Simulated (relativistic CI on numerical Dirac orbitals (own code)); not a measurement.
**Level scheme of Rg106+**

Calculated at this level of theory: Dirac-Coulomb-Breit CI, KLI orbitals optimised for each configuration, QED by a radiative potential, unscaled Slater integrals (own radial code, finite nucleus).

CI space (outside the closed core 1s2): 2s2.2p, 2s.2p2, 2p3, 2s2.3s, 2s2.3p, 2s2.3d, 2p2.3s, 2p2.3p, 2s.2p.3s, 2p2.3d, 2s.2p.3p, 2s2.4s, 2s2.4p, 2s.2p.3d, 2s2.4d, 2s2.4f. Levels of other configurations are missing.

The lowest level is 2s2.2p 2P°_1/2, with 100 % of that term; Hund's rules for 2s2.2p give 2P° with J = 1/2, in agreement.

| No. | Configuration | Term | J | E (Ry) | % | Landé g | Lifetime (s) | jj configuration (%) |
| --- | --- | --- | --- | --- | --- | --- | --- | --- |
| 1 | 2s2.2p | 2P° | 1/2 | 0.00 | 100 | 0.527 |  | 2p1/2 (100) |
| 2 | 2s.2p2 | 4P | 1/2 | 38.49 | 46 | 1.881 | 1.87e-11 | 2s 2p1/2^2 (100) |
| 3 | 2s2.2p | 2P° | 3/2 | 800.25 | 99 | 1.247 | 7.67e-14 | 2p3/2 (99) |
| 4 | 2s.2p2 | 4P | 3/2 | 824.93 | 89 | 1.560 | 7.15e-14 | 2s 2p1/2 2p3/2 (100) |
| 5 | 2s.2p2 | 2D | 5/2 | 827.48 | 66 | 1.229 | 3.48e-12 | 2s 2p1/2 2p3/2 (100) |
| 6 | 2s.2p2 | 2D | 3/2 | 838.63 | 60 | 0.921 | 9.02e-16 | 2s 2p1/2 2p3/2 (100) |
| 7 | 2s.2p2 | 2P | 1/2 | 839.07 | 67 | 1.274 | 8.72e-16 | 2s 2p1/2 2p3/2 (100) |
| 8 | 2p3 | 2P° | 3/2 | 877.18 | 49 | 1.250 | 1.21e-15 | 2p3/2 (99) |
| 9 | 2s.2p2 | 4P | 5/2 | 1627.76 | 66 | 1.368 | 3.58e-15 | 2s 2p3/2^2 (100) |
| 10 | 2s.2p2 | 2S | 1/2 | 1642.78 | 67 | 1.856 | 1.13e-15 | 2s 2p3/2^2 (100) |
| 11 | 2s.2p2 | 2P | 3/2 | 1642.99 | 56 | 1.124 | 5.83e-16 | 2s 2p3/2^2 (100) |
| 12 | 2p3 | 4S° | 3/2 | 1669.83 | 56 | 1.391 | 5.91e-16 | 2p1/2 2p3/2^2 (100) |
| 13 | 2p3 | 2D° | 5/2 | 1670.66 | 100 | 1.103 | 6.01e-16 | 2p1/2 2p3/2^2 (100) |
| 14 | 2p3 | 2P° | 1/2 | 1679.32 | 100 | 0.527 | 5.76e-16 | 2p1/2 2p3/2^2 (100) |
| 15 | 2s2.3s | 2S | 1/2 | 2218.54 | 98 | 1.944 | 3.83e-16 | 3s (98) |
| 16 | 2s2.3p | 2P° | 1/2 | 2229.79 | 95 | 0.619 | 7.21e-15 | 3p1/2 (95) |
| 17 | 2s.2p.3s | 4P° | 1/2 | 2241.85 | 87 | 2.338 | 4.18e-16 | 2s 2p1/2 3s (99) |
| 18 | 2s.2p.3s | 4P° | 3/2 | 2244.01 | 56 | 1.448 | 3.83e-16 | 2s 2p1/2 3s (100) |
| 19 | 2s.2p.3s | 2P° | 1/2 | 2250.18 | 96 | 0.546 | 4.40e-16 | 2s 2p1/2 3s (98) |
| 20 | 2s.2p.3p | 4D | 1/2 | 2250.71 | 73 | 0.184 | 6.94e-16 | 2s 2p1/2 3p1/2 (100) |
| 21 | 2s.2p.3p | 4D | 3/2 | 2252.64 | 38 | 1.002 | 2.61e-16 | 2s 2p1/2 3p1/2 (100) |
| 22 | 2s.2p.3p | 4P | 1/2 | 2262.08 | 44 | 1.822 | 4.06e-16 | 2s 2p1/2 3p1/2 (99) |
| 23 | 2p2.3s | 4P | 1/2 | 2286.65 | 44 | 1.945 | 4.59e-16 | 2p1/2^2 3s (98) |
| 24 | 2p2.3p | 2P° | 1/2 | 2294.15 | 47 | 0.609 | 1.73e-16 | 2p1/2^2 3p1/2 (98) |
| 25 | 2s2.3p | 2P° | 3/2 | 2466.51 | 98 | 1.295 | 4.52e-15 | 3p3/2 (98) |
| 26 | 2s2.3d | 2D | 3/2 | 2472.52 | 98 | 0.762 | 9.05e-17 | 3d3/2 (98) |
| 27 | 2p3 | 2P° | 3/2 | 2479.10 | 50 | 1.244 | 3.92e-16 | 2p3/2^3 (100) |
| 28 | 2s.2p.3p | 4P | 3/2 | 2489.66 | 33 | 1.388 | 1.73e-15 | 2s 2p1/2 3p3/2 (100) |
| 29 | 2s.2p.3p | 2D | 5/2 | 2492.00 | 43 | 1.257 | 5.39e-15 | 2s 2p1/2 3p3/2 (100) |
| 30 | 2s.2p.3p | 2D | 3/2 | 2493.01 | 43 | 1.175 | 8.09e-16 | 2s 2p1/2 3p3/2 (100) |

Energies count from the lowest computed level; ° marks odd parity; lifetimes are radiative, by E1, M1, E2, M2 decay to levels of this space only. Filled j subshells are mostly left out of the jj labels.

The mean weight of the leading LS term, summed over parents, in these 30 levels is 69 %, and that of the leading jj configuration (from the same eigenvectors) 99 %, so jj coupling describes them better and the LS labels are nominal.

At this charge energies of transitions that change n are usually good to better than 1 %, and those within a shell (Δn = 0) to a few per cent.

LS names give the leading component of a level, which can be under half, so a name can repeat, a term be missing and a line seem to break the LS rules.

Timing: the calculation behind this took 0.41 s of wall time on one thread (processor not recorded).
